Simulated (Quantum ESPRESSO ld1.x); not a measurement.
Results of a calculation; reference values are marked as such.
Md, configuration [Rn] 5f12.5 6d0.5 7s2 (fractional occupations, a model configuration). Code: ld1.x of Quantum ESPRESSO 7.5. Model: Dirac Kohn-Sham, PBEsol, spin-unpolarised, spherical densities, point nucleus; open shells fill j = l - 1/2 first.

Radial electron density D(r) = 4 pi r^2 rho(r):

r (bohr),D(r) (e/bohr)
0.0006898,25.74
0.0009576,37.95
0.001329,54.75
0.001831,76.12
0.002541,102.5
0.003528,130.6
0.004897,154.6
0.006798,166.4
0.009437,161.3
0.0131,147.1
0.01804,146.0
0.02504,172.7
0.03477,199.4
0.04826,183.0
0.067,163.7
0.093,193.8
0.1291,175.9
0.1778,129.9
0.2468,149.2
0.3426,101.9
0.4756,55.00
0.6603,50.23
0.9166,31.20
1.272,16.62
1.752,7.195
2.432,2.349
3.377,0.9902
4.687,0.4125
6.507,0.08949
9.033,0.009036
12.54,0.0004849

D(r) has 4 maxima, at r = 0.00725, 0.0365, 0.103, 0.251 bohr, and minima at 0.0157, 0.0644, 0.181 bohr, inside which lie 2.13, 10.77, 30.28 electrons.

The calculation behind this took 2.6 s of wall time on one thread (processor not recorded).
